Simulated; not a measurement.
Values are calculated unless marked as measured or tabulated.
Fr3+, configuration [Hg] 6p3.75 7s0.25 (fractional occupations, a model configuration). Level of theory: Dirac Kohn-Sham, BLYP, spin-unpolarised, spherical densities, finite nucleus; open shells are shared between the two j in proportion to 2j + 1; Fermi nuclear charge, rms radius 5.6951 fm (a radial shooting solver on a logarithmic mesh with Libxc functionals).

Radial electron density D(r) = 4 pi r^2 rho(r):

r (bohr),D(r) (e/bohr)
0.0007871,12.22
0.0009236,15.31
0.001084,19.10
0.001262,23.45
0.001481,28.93
0.001724,35.10
0.002023,42.68
0.002374,51.43
0.002764,60.79
0.003243,71.62
0.003806,83.17
0.004431,94.40
0.005199,105.9
0.006102,116.2
0.007103,124.0
0.008336,129.4
0.009704,131.2
0.01139,129.6
0.01336,125.2
0.01556,120.0
0.01826,116.0
0.02142,116.5
0.02494,122.8
0.02927,135.3
0.03435,150.6
0.03999,162.3
0.04693,165.9
0.05463,159.0
0.06411,145.1
0.07523,134.1
0.08758,134.5
0.1028,146.4
0.1206,158.0
0.1404,154.5
0.1648,132.3
0.1918,106.5
0.2251,93.95
0.2642,100.8
0.3075,110.3
0.3609,104.8
0.4235,81.64
0.493,56.72
0.5786,40.12
0.679,33.80
0.7904,30.50
0.9276,24.93
1.08,18.22
1.267,12.20
1.487,8.326
1.731,6.000
2.032,4.100
2.384,2.481
2.775,1.327
3.257,0.5944
3.822,0.2437
4.45,0.1004
5.222,0.03586
6.079,0.01090
7.133,0.002202
8.371,0.0002835

D(r) has 4 maxima, at r = 0.00978, 0.0454, 0.127, 0.320 bohr, and minima at 0.0196, 0.0808, 0.227 bohr, inside which lie 2.06, 10.99, 30.03 electrons.

Time and hardware: the run behind this took 0.19 s of wall time on one thread (processor not recorded).
